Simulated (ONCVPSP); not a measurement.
# LDA (Perdew-Wang 92) ONCV dataset for palladium (Pd), scalar-relativistic all-electron reference.

Input for ONCVPSP 4.0.1:

```
# ATOM AND REFERENCE CONFIGURATION
# atsym  z   nc   nv     iexc    psfile
  Pd 46.00    8    2  -001012      upf
#
#   n    l    f
    1    0    2.00
    2    0    2.00
    2    1    6.00
    3    0    2.00
    3    1    6.00
    3    2   10.00
    4    0    2.00
    4    1    6.00
    4    2    9.00
    5    0    1.00
#
# PSEUDOPOTENTIAL AND OPTIMIZATION
# lmax
    2
#
#   l,   rc,      ep,       ncon, nbas, qcut
    0    2.25    0.00    4    8    2.30
    1    1.75    0.08    5   10    4.20
    2    1.90    0.00    5    9    9.60
#
# LOCAL POTENTIAL
# lloc, lpopt,  rc(5),   dvloc0
    4    5    1.45    6.00
#
# VANDERBILT-KLEINMAN-BYLANDER PROJECTORs
# l, nproj, debl
    0    2    1.10
    1    2    2.60
    2    2    3.90
#
# MODEL CORE CHARGE
# icmod, fcfact, rcfact
    3    2.00    1.25
#
# LOG DERIVATIVE ANALYSIS
# epsh1, epsh2, depsh
   -2.00    5.00    0.02
#
# OUTPUT GRID
# rlmax, drl
    6.00    0.01
#
# TEST CONFIGURATIONS
# ncnf
    4
# nvcnf
#   n    l    f
    2
    4    2   10.00
    5    0    0.00
#
    2
    4    2    9.00
    5    0    0.00
#
    2
    4    2    8.00
    5    0    0.00
#
    2
    4    2    7.00
    5    0    0.00
#
```

Command:

```bash
oncvpsp.x < Pd.dat > Pd.out
```

Resulting log (shortened: citation, most of the input echo, consistency checks and plot data are left out):

```
[... start of the log left out ...]
         0.00010     0.00272       27.77
         0.00001     0.00027       33.70

Calculating optimized projector #   2

 for l=   0

    Fraction of norm inside rc  0.242018
    Optimizing pswf for qcut=   2.30 a_B^-1,  ecut=   2.64 Ha
    Residual kinetic energy error=  6.65D-02 Ha

    Energy error per electron        Cutoff
         Ha          eV             Ha
         0.01000     0.27211        4.50
         0.00100     0.02721       24.99
         0.00010     0.00272       45.29
         0.00001     0.00027       55.89

   Wellstate for l =  1  n =  5
     eigenvalue =   0.0800
     asymptotic potential =   0.5800
     half-point radius =  5.1982

   Wellstate for l =  1  n =  7
     eigenvalue =   2.6800
     asymptotic potential =   3.1800
     half-point radius =  4.0290

Calculating optimized projector #   1

 for l=   1

    Fraction of norm inside rc  0.054698
    Optimizing pswf for qcut=   4.19 a_B^-1,  ecut=   8.79 Ha

optimize: ERROR ps0norm > uunorm, code will stop
```

The run stopped because the continuity conditions at rc already need more norm inside rc than the all-electron wave has, so norm conservation cannot be met.

The run took about 1.3 s on one core of a shared server CPU.
